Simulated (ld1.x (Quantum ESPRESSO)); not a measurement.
## PBEsol TM dataset for francium, scalar-relativistic all-electron reference.

ld1.x (Quantum ESPRESSO) 7.5 input, shortened:

```
&input
   title='Fr', zed=87., rel=1, dft='PBESOL', iswitch=3,
   config='[Rn] 6d0 7s0 7p1'
 /
 &inputp
   pseudotype=2, tm=.true., lloc=2,
   nlcc=.true., new_core_ps=.true., rcore=1.64
 /
3
6S  1  0   2.00   0.00  1.65  1.65  0.0
6P  2  1   6.00   0.00  2.05  2.05  0.0
6D  3  2   0.00   0.00  3.65  3.65  0.0
 &test
   configts(1)='6s2 6p6 6d0 7s0 7p1'
 /
```

Occupied shells without a wave of their own: 7p. They enter only through the test configuration that unscreens the potential, and ld1.x also counts them in the model core charge.

Poles of the logarithmic derivatives, all-electron (AE) and pseudo (PS). s: poles at -2.2, 1.2 (AE) and -2.2, 0.7, 2.5 (PS) Ry. p: poles at -0.9, 2.2 (AE) and -0.9, 2.1 (PS) Ry. d: poles at 0.6, 3.9 (AE) and 0.6, 3.6 (PS) Ry. Test radius 3.97 bohr.

* Cutoffs needed: 40 Ry and 70 Ry (the cutoffs (Ry, on a coarse ladder) from which the occupation-weighted sum of valence levels, in a spherical-Bessel basis at the reference potential, stays within 10 and 1 mRy of its value at 400 Ry)
* Ghost test: no extra level below or beside the all-electron valence levels (s, p, d, f tested) (spherical-Bessel basis up to 400 Ry, 20 bohr box)
* Largest excitation error: +334 meV (all-electron minus pseudo) for 6s1 6p6 6d0 7s1 7p0, out of 7 test configurations

ld1.x takes every shell without a wave as core, so the model core holds the 7p electrons as well and exchange and correlation see them twice. This cancels in the reference configuration, but the file is broken for other ones, and its errors say nothing about a proper core correction.

Timing: the calculation behind this needed 1.7 s on one thread (processor not recorded).
